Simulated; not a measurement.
Reaction (substitution at a C–C bond): `Cc1cccnc1C` + `C[O][Sn]([OH])([F])[F]` → `C[O][Sn]([F])([F])[O]C` + `Cc1cccnc1`

Computed with an electronic-structure code on PBE0-D4/def2-TZVP structures; ΔE is electronic, products minus reactants. CBS: MP2 limit from def2 TZ/QZ plus the TZ coupled-cluster correction, frozen cores. Functionals use def2-TZVPP. HSE06 is defined as in plane-wave codes. def2 core potentials past Kr. For Sn outer-core shells are correlated without core-valence functions, which leaves a few kJ/mol of doubt a bond. Each species was taken in one conformer, which may not be the lowest.

```
        level  ΔE (kJ/mol)
  LDA (SPW92)         86.9
     BHLYP-D4         73.2
        HSE06         77.3
MP2/CBS(def2)         87.4
```

(1) What does CCSD(T)/CBS give? (Best estimate.)

Largest T1 diagnostic among the species: 0.015.

Results:

(1) The program gave: +79.0 kJ/mol. The listed levels differ from it by 7.9, -5.8, -1.7, 8.4 kJ/mol.

From BLYP to BHLYP (50 % exact exchange), in def2-TZVPP and without D4, ΔE moves by +6.7 kJ/mol. The D4 term adds +4.8 kJ/mol with B3LYP and +2.8 kJ/mol with PBE0; it sums over pairs of atoms, weighted by their polarisabilities, and B3LYP, whose exchange is more repulsive, gets the larger term. Leaving LDA and LC-ωPBE aside and taking each functional with its dispersion term where it has one, the values, not all of them listed here, spread over 12.2 kJ/mol, from BLYP-D4 to PBE-QIDH. LDA lies +12.6 kJ/mol from PBE without D4.

B3LYP here is the variant with VWN-RPA as its local correlation; programs differ in this.

CCSD(T)/CBS has its own doubt, a few kJ/mol and more with outer-core shells, so smaller differences from it don't rank the levels.

Wall-clock times of runs on species here (10 to 17 atoms): BLYP-D4/def2-TZVPP single point (4 runs), 2.8 to 18 s each on 2 threads, plus one NVIDIA H100 GPU for 3 of the runs; PBE0-D4/def2-TZVP vibrational analysis (3 runs), 1.8 to 2.9 min each on one NVIDIA H100 GPU, with 2 threads. The processor was AMD EPYC 7R13. The hosts and some GPUs were shared with other jobs. The program was a development build.
